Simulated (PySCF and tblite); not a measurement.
The numbers below are computed, except where a source is named.
Stationary points of C₅H₇FSi at B3LYP-D3(BJ)/def2-SVP, in Å:

Structure A

```
 1 F     1.704    2.462   -0.088
 2 Si    1.579    0.854    0.171
 3 C     0.225    0.151   -0.965
 4 C     0.123   -1.277   -0.548
 5 C    -1.014   -1.432    0.192
 6 C    -1.736   -0.172    0.230
 7 C    -1.046    0.763   -0.483
 8 H     1.203    0.625    1.585
 9 H     2.904    0.266   -0.167
10 H     0.521    0.356   -2.007
11 H     0.869   -2.042   -0.770
12 H    -1.338   -2.352    0.681
13 H    -2.677   -0.009    0.759
14 H    -1.319    1.807   -0.638
```

Structure B

```
 1 F     1.078    2.501    0.818
 2 Si    1.239    0.921    0.399
 3 C     0.236   -0.166   -1.105
 4 C     0.029   -1.439   -0.509
 5 C    -1.009   -1.327    0.431
 6 C    -1.463    0.002    0.461
 7 C    -0.714    0.756   -0.476
 8 H     1.151    0.070    1.598
 9 H     2.584    0.942   -0.246
10 H     0.786    0.031   -2.026
11 H     0.608   -2.335   -0.728
12 H    -1.358   -2.128    1.083
13 H    -2.221    0.410    1.128
14 H    -0.946    1.761   -0.830
```

Level: PBE/pcSseg-1 + D3(BJ), IEF-PCM chloroform on B3LYP-D3(BJ)/def2-SVP stationary points, with GFN2-xTB thermal terms.

Q: Which structure is a saddle point, and along which motion?

A: B: one imaginary mode (246i cm⁻¹ at GFN2-xTB, mostly on C3, C7, Si2), along the shift of Si2 from C3 to C7.

Q: Give their symmetry and energies above the lowest.

A: A C1, 0.0 kcal/mol; B C1, 8.7 kcal/mol.

Time and hardware: the calculation behind this (14 atoms in its input) took 3.9 min of wall time on one thread of Arm Neoverse V1, with a peak memory of 0.65 GiB. The host was shared with other jobs, which can slow a run.
